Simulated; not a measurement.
The numbers below are computed, except where a source is named.
Neutral roentgenium, configuration [Rn] 5f14 6d10 7s1 (a chosen configuration; the ground configuration is not known).

Code: a radial shooting solver on a logarithmic mesh with Libxc functionals. Model: non-relativistic Kohn-Sham, PBE, spin-polarised, spherical densities, point nucleus; open shells are filled with parallel spins first (spin-orbit coupling, left out, can overturn this in heavy ions); relativity is left out, which matters for an element this heavy.

Energy parts (hartree):
part                       energy
total                 -40081.5728
kinetic                40074.9359
electron-nucleus      -95033.2388
Hartree                15468.9291
exchange-correlation    -592.1990

Orbitals (lengths in bohr, moments of r in powers of bohr; r(max) is where P^2 peaks; r(90%) holds 90 % of the orbital's charge):
orbital  occ.  eigenvalue (hartree)  r(90%)   <1/r>      <r>    r(max)
1s up       1             -5451.681  0.0242   110.4  0.01361  0.009040
1s down     1             -5451.681  0.0242   110.4  0.01361  0.009040
2s up       1             -982.3189  0.0865   26.39  0.05656   0.04867
2s down     1             -982.3189  0.0865   26.39  0.05656   0.04867
2p up       3             -956.2670  0.0766   26.45  0.04759   0.03758
2p down     3             -956.2670  0.0766   26.45  0.04759   0.03758
3s up       1             -263.6337   0.202   10.57   0.1388    0.1300
3s down     1             -263.6336   0.202   10.57   0.1388    0.1300
3p up       3             -250.3485   0.194   10.54   0.1311    0.1214
3p down     3             -250.3485   0.194   10.54   0.1311    0.1214
3d up       5             -225.5082   0.173   10.52   0.1127   0.09386
3d down     5             -225.5082   0.173   10.52   0.1127   0.09386
4s up       1             -73.74683   0.406   4.967   0.2868    0.2769
4s down     1             -73.74672   0.406   4.967   0.2868    0.2769
4p up       3             -67.21082   0.406   4.902   0.2837    0.2723
4p down     3             -67.21070   0.406   4.902   0.2837    0.2723
4d up       5             -54.92090   0.403   4.779   0.2749    0.2581
4d down     5             -54.92081   0.403   4.779   0.2749    0.2581
4f up       7             -37.60154   0.383   4.601   0.2534    0.2117
4f down     7             -37.60147   0.383   4.601   0.2534    0.2117
5s up       1             -17.66241   0.787   2.446   0.5619    0.5426
5s down     1             -17.66223   0.787   2.446   0.5619    0.5426
5p up       3             -14.81392   0.812   2.364   0.5754    0.5510
5p down     3             -14.81372   0.812   2.364   0.5754    0.5510
5d up       5              -9.64073   0.873   2.189   0.6080    0.5690
5d down     5              -9.64047   0.873   2.189   0.6080    0.5690
5f up       7              -3.04805    1.05   1.848   0.6984    0.6077
5f down     7              -3.04773    1.05   1.848   0.6984    0.6077
6s up       1              -2.62699    1.68   1.094    1.192     1.101
6s down     1              -2.62688    1.68   1.094    1.192     1.101
6p up       3              -1.70791    1.86  0.9954    1.301     1.173
6p down     3              -1.70727    1.86  0.9962    1.300     1.173
6d up       5              -0.31841    2.74  0.7271    1.787     1.420
6d down     5              -0.31193    2.70  0.7335    1.768     1.417
7s up       1              -0.14733    5.51  0.3396    3.661     2.976
7s down     0              -0.12333    5.45  0.3422    3.634     2.961

The highest occupied level is 7s up at -4.009 eV. The density falls to 0.001 e/bohr^3 at r = 4.55 bohr. Summed over all electrons, <r^2> = 85.01 bohr^2, which gives a Langevin (diamagnetic) susceptibility term of -67.3 x 10^-6 cm^3/mol. The spin density at the nucleus is 15.70 e/bohr^3 (1s 0.03, 2s 0.01, 3s 0.01, 4s 0.00, 5s -0.01, 6s -0.04, 7s 15.70). Virial ratio -V/T = 2.00017. The electron density at the nucleus is 9.933e+05 e/bohr^3.

Time and hardware: the calculation behind this took 0.42 s on one thread (processor not recorded).
